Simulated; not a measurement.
The numbers below are computed, except where a source is named.
Lv, configuration [Rn] 5f14 6d10 7s2 7p2 6f2 (a chosen configuration; the ground configuration is not known). Code: a radial shooting solver on a logarithmic mesh with Libxc functionals. Model: scalar-relativistic Kohn-Sham, SCAN, spin-unpolarised, spherical densities, finite nucleus; meta-GGA in the generalised Kohn-Sham scheme; Fermi nuclear charge, rms radius 6.12 fm (estimated from 0.836 A^(1/3) + 0.57 fm).

Normalised radial functions P(r) = r R(r), r in bohr:

r              6s       6p
0.001521   0.2041   0.0142
0.001829   0.2125   0.0186
0.00218    0.2178   0.0241
0.002621   0.2192   0.0313
0.003125   0.2154   0.0402
0.003757   0.2045   0.0518
0.00448    0.1858   0.0658
0.005342   0.1575   0.0828
0.006421   0.1163   0.1042
0.007656   0.0651   0.1282
0.009203  -0.0001   0.1567
0.01097   -0.0714   0.1859
0.01319   -0.1500   0.2162
0.01573   -0.2209   0.2411
0.01891   -0.2782   0.2572
0.02255   -0.3023   0.2557
0.0271    -0.2798   0.2278
0.03232   -0.2018   0.1688
0.03884   -0.0607   0.0701
0.04632    0.1138  -0.0540
0.05523    0.2873  -0.1883
0.06639    0.4057  -0.3040
0.07917    0.3964  -0.3472
0.09516    0.2219  -0.2802
0.1135    -0.0741  -0.0989
0.1364    -0.4019   0.1675
0.1626    -0.5671   0.3940
0.1955    -0.4436   0.4695
0.2331    -0.0423   0.3055
0.2802     0.4811  -0.0761
0.3341     0.7834  -0.4716
0.3984     0.6597  -0.6682
0.4789     0.0824  -0.5036
0.5711    -0.6302  -0.0271
0.6865    -1.1958   0.5937
0.8186    -1.3522   1.0424
0.9839    -1.1393   1.1958
1.173     -0.7670   1.0553
1.41      -0.4033   0.7447
1.682     -0.1727   0.4383
2.021     -0.0551   0.2053
2.41      -0.0143   0.0816
2.897     -0.0026   0.0251
3.455     -0.0004   0.0062
4.12      0.0000   0.0011
4.952     0.0000   0.0001
5.905     0.0000   0.0000
7.098     0.0000   0.0000
8.464     0.0000   0.0000
10.17     0.0000   0.0000
12.13     0.0000   0.0000
14.58     0.0000   0.0000
17.39      0.0000   0.0000
20.9       0.0000   0.0000
24.92      0.0000   0.0000
29.96      0.0000   0.0000
35.72      0.0000   0.0000

6s: eigenvalue -200.86 eV, 5 radial nodes at r = 0.00920, 0.0414, 0.109, 0.237, 0.489 bohr, <r> = 0.845 bohr, 90 % of the charge inside 1.18 bohr. 6p: eigenvalue -105.40 eV, 4 radial nodes at r = 0.0431, 0.122, 0.271, 0.576 bohr, <r> = 1.05 bohr, 90 % of the charge inside 1.49 bohr.

The run behind this took 0.19 s of wall time on one thread (processor not recorded).
